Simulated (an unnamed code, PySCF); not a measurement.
This PySCF input computes a BLYP/def2-TZVPD energy:

```python
from pyscf import gto, scf, dft

mol = gto.M(
    atom='''
    C     1.53788800   -0.00507245    0.00900371
    C     0.06007826    0.06220676   -0.07739376
    C    -0.99362372    0.71357322    0.32251957
    C    -1.10452683   -0.84476233   -0.24609088
    H     1.80518062   -0.92399338    0.55106033
    H     2.00061200   -0.08763088   -0.98291102
    H     1.97797608    0.85910783    0.52264672
    H    -1.28372466    1.35963751    1.14481047
    H    -1.49893834   -0.76279241   -1.28383829
    ''',
    basis='def2-tzvpd',
    charge=-1,
    spin=0,
    verbose=4,
)

mf = dft.RKS(mol, xc='blyp').density_fit(auxbasis='def2-universal-jkfit')
mf.grids.level = 3
mf.conv_tol = 1e-9
mf.max_cycle = 100
mf.max_memory = 1500
mf.kernel()
if not mf.converged:
    mf = mf.newton()
    mf.kernel(mf.make_rdm1())
mf.analyze()
```

**Question.** Write the same calculation for the unnamed code and say what it gives.

**Answer.** 
Unnamed-code input:
```yaml
crystal:
  periodic: [false, false, false]
  atoms:
    - {symbol: C, position_ang: [1.53788800, -0.00507245, 0.00900371]}
    - {symbol: C, position_ang: [0.06007826, 0.06220676, -0.07739376]}
    - {symbol: C, position_ang: [-0.99362372, 0.71357322, 0.32251957]}
    - {symbol: C, position_ang: [-1.10452683, -0.84476233, -0.24609088]}
    - {symbol: H, position_ang: [1.80518062, -0.92399338, 0.55106033]}
    - {symbol: H, position_ang: [2.00061200, -0.08763088, -0.98291102]}
    - {symbol: H, position_ang: [1.97797608, 0.85910783, 0.52264672]}
    - {symbol: H, position_ang: [-1.28372466, 1.35963751, 1.14481047]}
    - {symbol: H, position_ang: [-1.49893834, -0.76279241, -1.28383829]}
basis:
  gaussian:
    orbitals: def2-TZVPD
hamiltonian:
  xc: {name: BLYP}
total_charge: -1
output: {forces: true}
```
It gives -155.24436 Eh, and PySCF -155.24448 Eh, a difference of 0.11 mEh, from the treatment of integrals and grids.
